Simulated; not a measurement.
`C[N](C)[Zn][NH2]` + H₂O → `C[N](C)[Zn][OH]` + NH₃  (formal hydrolysis of a Zn–N bond)

Calculated with an electronic-structure code (gas phase, PBE0-D4/def2-TZVP geometries, no zero-point term in ΔE). CCSD(T)/CBS is the MP2 limit (def2-TZVPP, def2-QZVPP) plus CCSD(T) − MP2 in def2-TZVPP, frozen cores. This one scheme is used for every species. DFT in def2-TZVPP. B3LYP here is the variant with VWN-RPA as its local correlation; programs differ in this. Scalar relativity is left out up to krypton. One conformer a species, not always the lowest.

```
        level  ΔE (kJ/mol)
     B3LYP-D4        -23.9
HF/def2-TZVPP        -29.9
```

**Question.** What does CCSD(T)/CBS give? (An estimate is asked.)

**Answer.** The calculation gave: -21.6 kJ/mol. The listed levels differ from it by -2.3, -8.3 kJ/mol.

Largest T1 diagnostic among the species: 0.016.

At CCSD(T), def2-SVP lies −5.8 kJ/mol from the extrapolated value and def2-TZVPP −0.5 kJ/mol. In def2-TZVPP, CCSD(T) changes the Hartree–Fock value by +7.7 kJ/mol (the triples alone add +0.8 kJ/mol) and MP2 changes it by +9.3 kJ/mol. Leaving LDA and LC-ωPBE aside and taking each functional with its dispersion term where it has one, the values, not all of them listed here, spread over 8.2 kJ/mol, from B97M-V to PBE0-D4. LDA lies +6.4 kJ/mol from PBE without D4.

CCSD(T)/CBS has its own doubt, a few kJ/mol, so smaller differences from it don't rank the levels.

Wall-clock times of runs on species here (3 to 13 atoms): CCSD(T)/def2-SVP single point (2 runs), 0.15 to 0.51 s each on 2 threads; PBE0-D4/def2-TZVP vibrational analysis (4 runs), 0.8 s to 5.4 min each on 2 to 4 threads. They ran on AMD EPYC 7R13 or Arm Neoverse V1 (where recorded). Some hosts were shared, so the times are rough. The program was a development build.
